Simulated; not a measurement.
Values are calculated unless marked as measured or tabulated.
Lu3+, 68 electrons, occupied as [Kr] 4d10 4f14 5s2 5p5 6p1 (not the ground configuration). Code: a radial shooting solver on a logarithmic mesh with Libxc functionals. Model: Dirac Kohn-Sham, PBE, spin-unpolarised, spherical densities, point nucleus; open shells fill j = l - 1/2 first.

Normalised radial functions P(r) = r R(r) (large component), r in bohr:

| r | 4f5/2 |
|---|---|
| 0.00379 | 0.0000 |
| 0.005136 | 0.0000 |
| 0.00696 | 0.0000 |
| 0.009433 | 0.0001 |
| 0.01289 | 0.0002 |
| 0.01747 | 0.0005 |
| 0.02367 | 0.0015 |
| 0.03208 | 0.0043 |
| 0.04348 | 0.0116 |
| 0.05892 | 0.0303 |
| 0.07986 | 0.0737 |
| 0.1091 | 0.1680 |
| 0.1479 | 0.3367 |
| 0.2004 | 0.5927 |
| 0.2716 | 0.8955 |
| 0.3681 | 1.1384 |
| 0.4988 | 1.2004 |
| 0.6815 | 1.0488 |
| 0.9236 | 0.7788 |
| 1.252 | 0.4941 |
| 1.696 | 0.2612 |
| 2.299 | 0.1092 |
| 3.116 | 0.0332 |
| 4.257 | 0.0061 |
| 5.769 | 0.0006 |
| 7.819 | 0.0000 |
| 10.6 | 0.0000 |

4f5/2: eigenvalue -44.101 eV, 0 radial nodes, <r> = 0.701 bohr, 90 % of the charge inside 1.20 bohr.

The run behind this took 0.25 s (wall time) on one thread of Arm Neoverse N1. The host was shared with other jobs.
